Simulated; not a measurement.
Reactions of C₃H₆O₃ (`O=CCOCO`).

Gas-phase electronic energies from the program, PBE0-D4/def2-TZVP geometries. CCSD(T)/CBS adds triple-zeta CCSD(T) − MP2 to the extrapolated MP2 energy (def2 sets, frozen cores). This one scheme is used for every species. Triplets are unrestricted, without spin–orbit coupling. Each species was taken in one conformer, which may not be the lowest.

(1) Order these by ΔE at CCSD(T)/CBS, lowest first. (An estimate is asked.)
A. `O=CCOCO` + `CC[SiH3]` → `CC([SiH3])CO` + `O=CCO`
B. `O=CCOCO` → `C1OCOCO1`
C. `O=CCOCO` + `O[SiH2]F` → `OCO[SiH2]F` + `O=CCO`
D. `O=CCOCO` + CH₃OH → `COCC=O` + `OCO`
E. `O=CCOCO` + H₂ → `COCC=O` + H₂O
F. `O=CCOCO` → `COCOC=O`
G. `O=CCOCO` + NH₃ → `NCOCO` + `C=O`
H. `O=CCOCO` → `[CH2]` (triplet) + `O=COCO`

Largest T1 diagnostic: 0.015, for `C=O`.

Answers

(1) E (-68.7 kJ/mol), F (-38.3 kJ/mol), A (-16.9 kJ/mol), D (-3.3 kJ/mol), C (+4.8 kJ/mol), B (+18.0 kJ/mol), G (+57.7 kJ/mol), H (+341.4 kJ/mol).

Wall-clock times of runs on species here: PBE0-D4/def2-TZVP vibrational analysis (12 runs), 0.15 s to 4.2 min each. They ran on 2 to 4 threads of various AMD EPYC, Arm Neoverse and Intel Xeon processors (where recorded). Some shared hosts; development build.
